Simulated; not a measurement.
Molecular dynamics of AlClH6SSi2

Input file:

```yaml
crystal:
  periodic: [false, false, false]
  atoms:
    - { symbol: Al, position_ang: [-1.508588, 0.968232, 0.39164] }
    - { symbol: Si, position_ang: [-0.120101, -0.909134, 0.553277] }
    - { symbol: S, position_ang: [1.226587, -1.285868, 2.172945] }
    - { symbol: Si, position_ang: [0.991694, -0.296656, -1.374058] }
    - { symbol: Cl, position_ang: [-0.301691, 1.490061, -1.6329] }
    - { symbol: H, position_ang: [-1.160095, 2.122406, 1.282334] }
    - { symbol: H, position_ang: [-2.901723, 0.730864, -0.107754] }
    - { symbol: H, position_ang: [-0.630746, -2.229421, 0.231748] }
    - { symbol: H, position_ang: [1.332028, 0.018845, 2.543157] }
    - { symbol: H, position_ang: [2.31643, 0.299519, -1.387395] }
    - { symbol: H, position_ang: [0.821606, -0.965848, -2.652395] }
basis:
  gaussian: { orbitals: STO-3G }
hamiltonian:
  xc: b3lyp
md:
  timestep: 2.5
  n_steps: 40
  ensemble: nve
  temperature: 300.0
  initial_velocities: maxwell_boltzmann
  seed: 332603
scf:
  lower_state_search: "off"
```

Launched with:

```bash
$ dft run input.yaml --threads 1 --pin off --max-ram 2048MiB --backend cpu --events-out ev --progress --plain --runs-dir out
```

It starts from a relaxed structure.

Output, in part (step lines, the closing report, with atoms numbered from 0):

```
md step     0: t =     0.00 fs  T =   300.0 K  F+E_penalty+E_count = -45292.38535085 eV  E_kin = 0.349002 eV  conserved = -45292.03634885 eV  (12 SCF iters)
md step     1: t =     2.50 fs  T =   259.8 K  F+E_penalty+E_count = -45292.32078852 eV  E_kin = 0.302196 eV  conserved = -45292.01859284 eV  (15 SCF iters)
md step     2: t =     5.00 fs  T =   226.3 K  F+E_penalty+E_count = -45292.29350277 eV  E_kin = 0.263268 eV  conserved = -45292.03023476 eV  (15 SCF iters)
md step     3: t =     7.50 fs  T =   160.7 K  F+E_penalty+E_count = -45292.20901225 eV  E_kin = 0.186958 eV  conserved = -45292.02205420 eV  (16 SCF iters)
md step     4: t =    10.00 fs  T =   119.6 K  F+E_penalty+E_count = -45292.15898108 eV  E_kin = 0.139150 eV  conserved = -45292.01983114 eV  (15 SCF iters)
md step     5: t =    12.50 fs  T =   125.9 K  F+E_penalty+E_count = -45292.17406082 eV  E_kin = 0.146509 eV  conserved = -45292.02755191 eV  (16 SCF iters)
md step     6: t =    15.00 fs  T =   121.1 K  F+E_penalty+E_count = -45292.15967824 eV  E_kin = 0.140882 eV  conserved = -45292.01879588 eV  (16 SCF iters)
md step     7: t =    17.50 fs  T =   156.2 K  F+E_penalty+E_count = -45292.21073287 eV  E_kin = 0.181724 eV  conserved = -45292.02900886 eV  (15 SCF iters)
md step     8: t =    20.00 fs  T =   165.1 K  F+E_penalty+E_count = -45292.21747428 eV  E_kin = 0.192076 eV  conserved = -45292.02539845 eV  (16 SCF iters)
md step     9: t =    22.50 fs  T =   160.6 K  F+E_penalty+E_count = -45292.20879380 eV  E_kin = 0.186860 eV  conserved = -45292.02193343 eV  (16 SCF iters)
md step    10: t =    25.00 fs  T =   165.0 K  F+E_penalty+E_count = -45292.22246375 eV  E_kin = 0.191953 eV  conserved = -45292.03051077 eV  (16 SCF iters)
md step    11: t =    27.50 fs  T =   138.0 K  F+E_penalty+E_count = -45292.17785094 eV  E_kin = 0.160543 eV  conserved = -45292.01730783 eV  (16 SCF iters)
md step    12: t =    30.00 fs  T =   151.5 K  F+E_penalty+E_count = -45292.20717017 eV  E_kin = 0.176208 eV  conserved = -45292.03096225 eV  (16 SCF iters)
md step    13: t =    32.50 fs  T =   135.8 K  F+E_penalty+E_count = -45292.17870496 eV  E_kin = 0.157988 eV  conserved = -45292.02071733 eV  (16 SCF iters)
md step    14: t =    35.00 fs  T =   135.0 K  F+E_penalty+E_count = -45292.18341380 eV  E_kin = 0.157020 eV  conserved = -45292.02639400 eV  (16 SCF iters)
md step    15: t =    37.50 fs  T =   132.0 K  F+E_penalty+E_count = -45292.18038745 eV  E_kin = 0.153518 eV  conserved = -45292.02686947 eV  (16 SCF iters)
md step    16: t =    40.00 fs  T =   110.6 K  F+E_penalty+E_count = -45292.15092521 eV  E_kin = 0.128685 eV  conserved = -45292.02223999 eV  (16 SCF iters)
md step    17: t =    42.50 fs  T =   103.4 K  F+E_penalty+E_count = -45292.14704533 eV  E_kin = 0.120250 eV  conserved = -45292.02679499 eV  (16 SCF iters)
md step    18: t =    45.00 fs  T =    91.4 K  F+E_penalty+E_count = -45292.12976861 eV  E_kin = 0.106352 eV  conserved = -45292.02341624 eV  (16 SCF iters)
md step    19: t =    47.50 fs  T =    88.9 K  F+E_penalty+E_count = -45292.12706489 eV  E_kin = 0.103427 eV  conserved = -45292.02363778 eV  (16 SCF iters)
md step    20: t =    50.00 fs  T =   100.6 K  F+E_penalty+E_count = -45292.14234587 eV  E_kin = 0.117051 eV  conserved = -45292.02529518 eV  (16 SCF iters)
md step    21: t =    52.50 fs  T =   112.7 K  F+E_penalty+E_count = -45292.15485120 eV  E_kin = 0.131070 eV  conserved = -45292.02378118 eV  (16 SCF iters)
md step    22: t =    55.00 fs  T =   129.2 K  F+E_penalty+E_count = -45292.17619166 eV  E_kin = 0.150253 eV  conserved = -45292.02593881 eV  (16 SCF iters)
md step    23: t =    57.50 fs  T =   142.5 K  F+E_penalty+E_count = -45292.19071510 eV  E_kin = 0.165728 eV  conserved = -45292.02498730 eV  (16 SCF iters)
md step    24: t =    60.00 fs  T =   153.8 K  F+E_penalty+E_count = -45292.20279949 eV  E_kin = 0.178979 eV  conserved = -45292.02382005 eV  (16 SCF iters)
md step    25: t =    62.50 fs  T =   175.1 K  F+E_penalty+E_count = -45292.22971199 eV  E_kin = 0.203722 eV  conserved = -45292.02598986 eV  (15 SCF iters)
md step    26: t =    65.00 fs  T =   186.4 K  F+E_penalty+E_count = -45292.24368923 eV  E_kin = 0.216821 eV  conserved = -45292.02686845 eV  (16 SCF iters)
md step    27: t =    67.50 fs  T =   175.1 K  F+E_penalty+E_count = -45292.22821644 eV  E_kin = 0.203699 eV  conserved = -45292.02451711 eV  (16 SCF iters)
md step    28: t =    70.00 fs  T =   156.5 K  F+E_penalty+E_count = -45292.20939947 eV  E_kin = 0.182008 eV  conserved = -45292.02739117 eV  (15 SCF iters)
md step    29: t =    72.50 fs  T =   120.7 K  F+E_penalty+E_count = -45292.16274539 eV  E_kin = 0.140421 eV  conserved = -45292.02232404 eV  (16 SCF iters)
md step    30: t =    75.00 fs  T =   109.6 K  F+E_penalty+E_count = -45292.15102269 eV  E_kin = 0.127503 eV  conserved = -45292.02352013 eV  (16 SCF iters)
md step    31: t =    77.50 fs  T =   111.7 K  F+E_penalty+E_count = -45292.15560540 eV  E_kin = 0.130003 eV  conserved = -45292.02560266 eV  (16 SCF iters)
md step    32: t =    80.00 fs  T =   124.0 K  F+E_penalty+E_count = -45292.16408515 eV  E_kin = 0.144207 eV  conserved = -45292.01987860 eV  (16 SCF iters)
md step    33: t =    82.50 fs  T =   166.3 K  F+E_penalty+E_count = -45292.22520438 eV  E_kin = 0.193483 eV  conserved = -45292.03172131 eV  (16 SCF iters)
md step    34: t =    85.00 fs  T =   169.6 K  F+E_penalty+E_count = -45292.21714913 eV  E_kin = 0.197332 eV  conserved = -45292.01981734 eV  (16 SCF iters)
md step    35: t =    87.50 fs  T =   197.4 K  F+E_penalty+E_count = -45292.25890188 eV  E_kin = 0.229667 eV  conserved = -45292.02923532 eV  (16 SCF iters)
md step    36: t =    90.00 fs  T =   192.9 K  F+E_penalty+E_count = -45292.25035406 eV  E_kin = 0.224460 eV  conserved = -45292.02589419 eV  (16 SCF iters)
md step    37: t =    92.50 fs  T =   172.2 K  F+E_penalty+E_count = -45292.22361701 eV  E_kin = 0.200304 eV  conserved = -45292.02331332 eV  (15 SCF iters)
md step    38: t =    95.00 fs  T =   156.0 K  F+E_penalty+E_count = -45292.20929940 eV  E_kin = 0.181488 eV  conserved = -45292.02781124 eV  (16 SCF iters)
md step    39: t =    97.50 fs  T =   118.4 K  F+E_penalty+E_count = -45292.15779912 eV  E_kin = 0.137745 eV  conserved = -45292.02005449 eV  (16 SCF iters)
md step    40: t =   100.00 fs  T =   119.7 K  F+E_penalty+E_count = -45292.16533329 eV  E_kin = 0.139276 eV  conserved = -45292.02605719 eV  (16 SCF iters)
Total energy: -45292.16554991 eV, -1664.4563838266 hartree
Atom 0 at    -1.535481     0.991840     0.315266 Å, force    -0.584747     0.725005     0.891561 eV/Å
Atom 1 at    -0.125434    -0.828821     0.595163 Å, force    -0.006215    -1.077670     0.060144 eV/Å
Atom 2 at     1.278822    -1.335089     2.135482 Å, force    -0.148290     0.694850     0.504085 eV/Å
Atom 3 at     1.007770    -0.312022    -1.335861 Å, force    -0.220420     0.027882    -0.400476 eV/Å
Atom 4 at    -0.324477     1.467548    -1.614153 Å, force     0.594657     0.434808    -0.248451 eV/Å
Atom 5 at    -1.299446     2.053348     1.382319 Å, force     0.038270    -0.167418    -0.516593 eV/Å
Atom 6 at    -2.912793     0.879135    -0.290714 Å, force     0.214472    -0.286534     0.151517 eV/Å
Atom 7 at    -0.677248    -2.152537     0.306954 Å, force     0.082363     0.200779    -0.148815 eV/Å
Atom 8 at     1.147774    -0.169101     2.864985 Å, force     0.072395    -0.486160    -0.421336 eV/Å
Atom 9 at     2.389741     0.175066    -1.371103 Å, force    -0.358349     0.109813    -0.099710 eV/Å
Atom 10 at     0.690001    -0.893799    -2.637428 Å, force     0.315864    -0.175354     0.228075 eV/Å
Dipole moment:     0.377914    -0.256796    -0.115539 e Å
```

All steps were run. The conserved energy stayed within 1.8 meV per atom of its start (net change 0.94 meV per atom), so the integration is sound. Over the second half the temperature averaged 0.49 of the 300 K drawn at the start: a run that starts near a minimum puts about half its kinetic energy into the potential. A step of 2.5 fs is long for free X–H stretches (periods near 10 fs) and can bias their spread and the temperature. A run of 0.1 ps of so small a system gives no equilibrium averages. Limits of this set-up: minimal basis.

The same pairs are bonded in the first frame and the last. Pairs count as bonded within 1.25 times the sum of covalent radii (0.12 Å more for H–H).

Last frame:

```xyz
11
Properties=species:S:1:pos:R:3
Al -1.536 0.992 0.315
Si -0.125 -0.829 0.595
S 1.279 -1.335 2.135
Si 1.008 -0.312 -1.336
Cl -0.325 1.468 -1.614
H -1.299 2.053 1.382
H -2.913 0.879 -0.291
H -0.677 -2.152 0.307
H 1.148 -0.169 2.865
H 2.390 0.175 -1.371
H 0.690 -0.894 -2.637
```

Run time: 99 s on 1 thread of Arm Neoverse V1, with other jobs on the host, peak memory 0.11 GiB.
